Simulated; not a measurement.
Dispersion coefficients C6 (hartree bohr^6) between ground-configuration atoms and ions, from the Casimir-Polder integral (3/pi) of alpha_A(iw) alpha_B(iw). Calculated with a radial shooting solver on a logarithmic mesh with Libxc functionals: scalar-relativistic Kohn-Sham, LB94 model potential, spin-polarised, spherical densities, finite nucleus; open shells are filled with parallel spins first (spin-orbit coupling, left out, can overturn this in heavy ions); Fermi nuclear charge, rms radius of each element as measured or else 0.836 A^(1/3) + 0.57 fm. Response by self-consistent Sternheimer equations with the Hartree and adiabatic LDA kernel, the relativistic mass of each level held fixed and spin-orbit coupling left out. For heavy and open-shell atoms this level of theory can miss by tens of per cent.

C6       Cu     Rf   Kr3+    In+   As3+     Al
Cu    162.5
Rf    367.7  832.4
Kr3+  51.30  115.4  21.25
In+   139.7  315.2  49.82  126.9
As3+  50.29  113.3  19.30  47.22  17.96
Al    274.8  623.3  78.21  226.5  79.24  480.0

Static polarisabilities (bohr^3): Cu ([Ar] 3d10 4s1) 29.20, Rf ([Rn] 5f14 6d2 7s2) 70.01, Kr3+ ([Ar] 3d10 4s2 4p3) 5.375, In+ ([Kr] 4d10 5s2) 19.48, As3+ ([Ar] 3d10 4s2) 6.001, Al ([Ne] 3s2 3p1) 57.23. The combination rule 2 Ca Cb / ((alpha_b/alpha_a) Ca + (alpha_a/alpha_b) Cb) gives 630.4 for Rf-Al, against 623.3 from the integral.

Timing: 6 timed runs behind this took 0.36 to 2.2 s of wall time each (median 0.63 s), on one thread (processor not recorded).
